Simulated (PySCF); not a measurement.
**Working out the ionisation energy of Rn**

Rn [Rn] (1S) → Rn⁺ [Xe] 4f14 5d10 6s2 6p5 (2P). Calculation: PySCF 2.14, in ANO-RCC-VTZP (8s7p5d3f2g, 93 functions); the spin-free X2C one-electron Hamiltonian (Gaussian nucleus). Frozen: [Xe] 4f14 5d10. Energies in hartree (1 hartree = 27.21139 eV):

```
            part     Rn (lower)    Rn⁺ (upper)
             UHF  -23554.985839  -23554.589308
CCSD correlation      -0.155071      -0.126493
             (T)      -0.004604      -0.003420
```

Task: What does Hartree-Fock give?

Result: (-23554.589308) − (-23554.985839) = 0.396531 hartree = 10.790 eV.

Task: What do CCSD and CCSD(T) give?

Result: The CCSD correlation energies differ by 0.028578 hartree = 0.778 eV and the triples by 0.001184 hartree = 0.032 eV, so CCSD gives 11.568 eV and CCSD(T) 11.600 eV.

A first-order spin-orbit estimate adds -1.108 eV to CCSD(T) (valence), giving 10.492 eV against 10.748 eV (measured; NIST Atomic Spectra Database, ionization energies).

What remains against the reference includes basis incompleteness, the frozen core and higher excitations.
